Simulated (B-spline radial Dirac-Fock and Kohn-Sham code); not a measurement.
Mg³⁺: photoemission with 1420 eV photons

System: Mg³⁺ in the configuration [He] 2s2 2p5.

Level of theory: the independent-particle Dirac-Slater model, thresholds from Dirac-Fock; an atomic code on a B-spline grid. The asymmetry parameter β is from the dipole term alone. Kinetic energies are from the vacuum level. Open shells are spread statistically over j, without multiplet splitting.

```
subshell  electrons  binding (eV)  kinetic (eV)  σ (kb)     β
      1s          2        1374.1         45.85     176  2.00
      2s          2         147.9        1272.1    9.37  2.00
   2p1/2       1.67         110.2        1309.8    1.65  0.90
   2p3/2       3.33         109.9        1310.1    3.24  0.90
```

Branching ratios of the spin-orbit partners (statistical value in brackets): 2p 1.97 (2.00).

Run: 1.7 s of CPU time on 1 thread of Neoverse-V2 (shared host), peak memory 0.29 GiB.

Values without a named source are computed, but for edge energies of neutral atoms, which are taken from tables.
